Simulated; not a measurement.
The hassium ion Hs6+, configuration [Rn] 5f14 6d2.

Calculated with a radial shooting solver on a logarithmic mesh with Libxc functionals: Dirac Kohn-Sham, PBEsol, spin-unpolarised, spherical densities, finite nucleus; open shells fill j = l - 1/2 first; Fermi nuclear charge, rms radius 5.97 fm (estimated from 0.836 A^(1/3) + 0.57 fm).

Energy parts (eV):
| part | energy |
|---|---|
| total | -1165843.45 |
| kinetic | 1600390.19 |
| electron-nucleus | -3162626.55 |
| Hartree | 413823.51 |
| exchange-correlation | -17430.60 |

Orbitals (lengths in bohr, moments of r in powers of bohr; <r^-3> diverges for s and p1/2; r(max) is where P^2 peaks):
orbital  occ.  eigenvalue (eV)    r(max)  <r^-3>      <r^2>
1s1/2       2        -173493.1  0.005813       -  0.0001602
2s1/2       2        -34684.88   0.03716       -   0.002290
2p1/2       2        -33739.13   0.02482       -   0.001498
2p3/2       4        -24911.77   0.03612   64330   0.002647
3s1/2       2        -9242.806    0.1064       -    0.01504
3p1/2       2        -8785.077   0.09711       -    0.01320
3p3/2       4        -6669.013    0.1191   17170    0.01917
3d3/2       4        -5949.571   0.09031    3104    0.01409
3d5/2       6        -5571.345   0.09580    2132    0.01562
4s1/2       2        -2629.772    0.2356       -    0.06785
4p1/2       2        -2408.791    0.2300       -    0.06610
4p3/2       4        -1814.933    0.2706    4941    0.09059
4d3/2       4        -1469.163    0.2567   867.6    0.08660
4d5/2       6        -1369.567    0.2674   575.5    0.09372
4f5/2       6        -914.5641    0.2198   154.5    0.08150
4f7/2       8        -885.7252    0.2244   140.9    0.08466
5s1/2       2        -705.4288    0.4720       -     0.2667
5p1/2       2        -608.9181    0.4777       -     0.2788
5p3/2       4        -443.9632    0.5557    1363     0.3808
5d3/2       4        -303.0772    0.5784   212.6     0.4391
5d5/2       6        -279.2624    0.6013   137.9     0.4772
6s1/2       2        -175.2161    0.9544       -      1.160
6p1/2       2        -142.3351     1.010       -      1.342
5f5/2       6        -116.6197    0.6640   25.33     0.7238
5f7/2       8        -112.0750    0.6776   22.60     0.7599
6p3/2       4        -110.1632     1.202   254.6      1.910
6d3/2       2         -71.1843     1.432   28.57      2.896
6d5/2       0         -68.0190     1.497   18.38      3.146

The highest occupied level is 6d3/2 at -71.184 eV. Summed over all electrons, <r^2> = 39.10 bohr^2, which gives a Langevin (diamagnetic) susceptibility term of -31 x 10^-6 cm^3/mol. The density falls to 0.001 e/bohr^3 at r = 3.00 bohr. The electron density at the nucleus is 2.456e+07 e/bohr^3.

Run time: the calculation behind this took 0.17 s (wall time) on one thread (processor not recorded).
